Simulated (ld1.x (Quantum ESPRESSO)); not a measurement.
Pseudopotential generation for Np (Z = 93): RRKJ, PW91, fully relativistic.

| Item | Value |
| --- | --- |
| Element | Np (Z = 93) |
| Generator | ld1.x (Quantum ESPRESSO) 7.5 |
| Type | norm-conserving RRKJ (Kleinman–Bylander form) |
| Functional | PW91 |
| Relativity | fully relativistic |
| Frozen core | [Xe] 4f14 5d10 |
| Valence charge | 15 |
| Reference configuration | 5f4 6s2 6p6 6d1 7s1.5 7p0 (charge +0.5) |
| Partial waves | 6p (bound): rc 2.30 bohr; 6d (bound): rc 2.45 bohr; 5f (bound): rc 1.60 bohr; 6s (bound): rc 1.75 bohr |
| Local potential | the s channel |
| Core correction | none |

Open shells are filled in proportion to 2j + 1 (rel_dist='average').

Occupied shells without a wave of their own: 7s. They enter only through the test configuration that unscreens the potential.

All-electron outer shells of the reference configuration (PW91, scalar-relativistic, ld1.x):

| shell | level (eV) | outermost node (bohr) | outermost maximum (bohr) |
| --- | --- | --- | --- |
| 5p | -220.36 | 0.40 | 0.69 |
| 5d | -107.64 | 0.42 | 0.78 |
| 6s | -52.97 | 0.76 | 1.32 |
| 6p | -26.99 | 0.87 | 1.58 |
| 5f | -7.25 | 0.43 | 1.02 |
| 7s | -6.84 | 1.71 | 3.34 |
| 6d | -5.02 | 1.05 | 2.32 |
| 7p | -3.20 | 2.16 | 4.62 |

Calculated quality:

```json
{"Configuration tests": "1 of 7 tests not solved or not reliable; not counted: 5f4 6s2 6p6 6d1 7s0 7p0 (pseudo-atom not self-consistent, printed error -442 meV)"}
```

An occupied level of the Bessel-basis test differs from the generator's by 0.78 Ry, so cutoffs and ghosts were not judged.

Generation and tests took about 5.1 s on one core of a shared server CPU.
